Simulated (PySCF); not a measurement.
# Computed structure and properties of [Ra(mal)]+

System: [Ra(mal)]+ (singlet); start: template (C2v). Method: PySCF 2.14.0, RKS BP86, Ra CRENBL with ECP78, O def2-SVP, C def2-SVP, H def2-SVP; non-relativistic Hamiltonian with scalar-relativistic core potentials where named; density fitting; no spin-orbit coupling.

Input of the relaxation:

```python
mol = gto.M(atom='''
Ra     0.00000     0.00000    -0.79017
O      1.40000    -0.00000     1.66933
O     -1.40000     0.00000     1.66933
C      1.24000    -0.00000     2.92933
C     -1.24000     0.00000     2.92933
C      0.00000     0.00000     3.58933
H      2.17000    -0.00000     3.52933
H     -2.17000     0.00000     3.52933
H      0.00000     0.00000     4.66933''',
    basis={'Ra': 'CRENBL', 'O': 'def2-SVP', 'C': 'def2-SVP', 'H': 'def2-SVP'},
    ecp={'Ra': 'CRENBL'},
    charge=1, spin=0)
mf = dft.RKS(mol, xc='B88,P86')
mf.grids.atom_grid = (50, 194)
mf = mf.density_fit()  # fitting sets: Ra AutoAux, O def2-universal-JKFIT, C def2-universal-JKFIT, H def2-universal-JKFIT
mf.conv_tol = 1e-08; mf.max_cycle = 55
mf.kernel(dm0)  # dm0: converged density of the start geometry
# quasi-Newton relaxation in Cartesian coordinates to a largest gradient under 0.00045 Eh/bohr, steps kept in the point group
```

Run from Python with OMP_NUM_THREADS=2; the lines above give its settings. Where DIIS fails, smearing, a level shift and second-order steps follow.
It took 40 s on 2 threads of Arm Neoverse V2 (shared host), from the converged density of the start.

Course of the relaxation:

| step | energy above end (eV) | largest force component within the symmetry (eV/Å) |
| --- | --- | --- |
| 0 | 0.8025 | 3.007 |
| 1 | 0.4758 | 2.606 |
| 2 | 0.0608 | 0.743 |
| 3 | 0.0116 | 0.411 |
| 4 | 0.0010 | 0.103 |
| 5 | 0.0004 | 0.030 |
| 6 | 0.0002 | 0.018 |
| 7 | 0.0000 | 0.008 |
| 8 | 0.0000 | 0.001 |

Relaxed geometry (C2v):

```xyz
9

Ra    0.0000    0.0000   -0.4174
O     1.4649    0.0000    1.6044
O    -1.4649    0.0000    1.6044
C     1.2545    0.0000    2.8727
C    -1.2545    0.0000    2.8727
C     0.0000    0.0000    3.5206
H     2.1612    0.0000    3.5232
H    -2.1612    0.0000    3.5232
H     0.0000    0.0000    4.6208
```

```
     contact      Å
Ra1–O2 (mal)  2.497
```

On the finer grid (75, 302):

```json
{"HOMO": "-9.32 eV", "LUMO": "-6.13 eV", "Dipole about the centre of mass": "3.84 D", "Set of Mulliken populations of Ra1 outside the core potential": "s 2.09, p 6.06, d 0.42", "D3(BJ) dispersion energy (not in the energies)": "-0.383 eV"}
```

```
atom  Mulliken (e)  Löwdin (e)  spin (e)
 Ra1          1.43        1.24      0.00
  O2         -0.42       -0.26      0.00
  O3         -0.42       -0.26      0.00
  C4          0.16        0.14      0.00
  C5          0.16        0.14      0.00
  C6         -0.11       -0.16      0.00
  H7          0.06        0.04      0.00
  H8          0.06        0.04      0.00
  H9          0.06        0.06      0.00
```

On the grid (50, 194), as all that follows. Harmonic modes: a minimum; lowest 102 cm⁻¹ (negative: unstable), highest 3135 cm⁻¹, zero-point energy 1.494 eV.

Taking off one mal (charge -1, singlet; the rest: singlet) in vacuum, both parts rigid, costs 12.74 eV; the small basis without counterpoise inflates it. Most of it is the attraction of opposite charges; other ways to part are cheaper, and one spin state was tried for the rest.

Rigid scan of mal along the line from its metal:

| distance to the donors' midpoint (Å) | energy (eV) |
| --- | --- |
| 1.72 | 0.733 |
| 1.82 | 0.299 |
| 1.92 | 0.068 |
| 2.02 | 0.000 |
| 2.12 | 0.057 |
| 2.22 | 0.207 |
| 2.42 | 0.694 |
| 2.72 | 1.638 |

One start shape was tried, so this needn't be the lowest isomer.
